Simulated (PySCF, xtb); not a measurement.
CH8N2Si3, SMILES [SiH2]1[Si@@H](N=C1[SiH3])N. Other conformers were not sampled.

Harmonic wavenumbers (cm⁻¹) from GFN2-xTB run with xtb at its own minimum, in rising order: 61, 76, 119, 147, 167, 209, 262, 345, 366, 403, 454, 465, 482, 549, 555, 592, 598, 648, 742, 766, 774, 787, 792, 833, 895, 955, 1526, 1549, 2187, 2204, 2225, 2231, 2242, 2297, 3464, 3498.

**Question.** What does B3LYP-D3(BJ)/def2-SVP in PySCF give at its own minimum? (The exact figures need the calculation; the answer reports its results.)

**Answer.** 32, 75, 135, 170, 226, 269, 285, 338, 355, 400, 460, 488, 567, 616, 645, 671, 714, 742, 800, 879, 886, 913, 941, 943, 949, 976, 1538, 1558, 2172, 2185, 2205, 2207, 2227, 2239, 3574, 3670. Paired by order, the mean absolute difference is 55 cm⁻¹ and the zero-point energies are 52.1 and 54.4 kcal/mol.
